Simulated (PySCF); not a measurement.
Bonds: Ga1-C2, Ga1-S3, Ga1-S9, S3-Ga4, Ga4-C5, Ga4-S6, S6-Ga7, Ga7-C8, Ga7-S9. C2 carries H10, H11, H12; C5 carries H13, H14, H15; C8 carries H16, H17, H18.

Geometry: PBE0-D3(BJ)/def2-SVP; GIAO absolute shieldings from PySCF, gas phase, non-relativistic, averaged over equivalent atoms.

At B3LYP/pcSseg-1 (pcSseg-2 on Ga) (357 basis functions):
| atoms | σ (ppm) |
| --- | --- |
| Ga1/Ga4/Ga7 | 1133.1 |
| C2/C5/C8 | 175.2 |
| S3/S6/S9 | 550.3 |
| H10/H11/H12/H13/H14/H15/H16/H17/H18 | 30.85 |

Q: Predict the values at PBE0/pcSseg-1 (pcSseg-2 on Ga) on the same geometry.

A: 
| atoms | σ at PBE0/pcSseg-1 (pcSseg-2 on Ga) | change |
| --- | --- | --- |
| Ga1/Ga4/Ga7 | 1180.6 | +47.5 |
| C2/C5/C8 | 181.4 | +6.2 |
| S3/S6/S9 | 595.8 | +45.5 |
| H10/H11/H12/H13/H14/H15/H16/H17/H18 | 30.74 | -0.11 |

The largest change is at Ga1/Ga4/Ga7 (Ga bonded to C, 2 S). Cost: 357 basis functions.

Relativistic effects, spin–orbit coupling among them, are left out; they matter for Ga and for the light atoms bonded to it.

Wall times with 18 atoms in the input: B3LYP/pcSseg-1 Ga:pcSseg-2 NMR shielding, 68 s; PBE0/pcSseg-1 Ga:pcSseg-2 NMR shielding, 80 s. They ran on 2 threads of AMD EPYC 9R45. This isn't a like-for-like benchmark. The hosts were shared with other jobs.
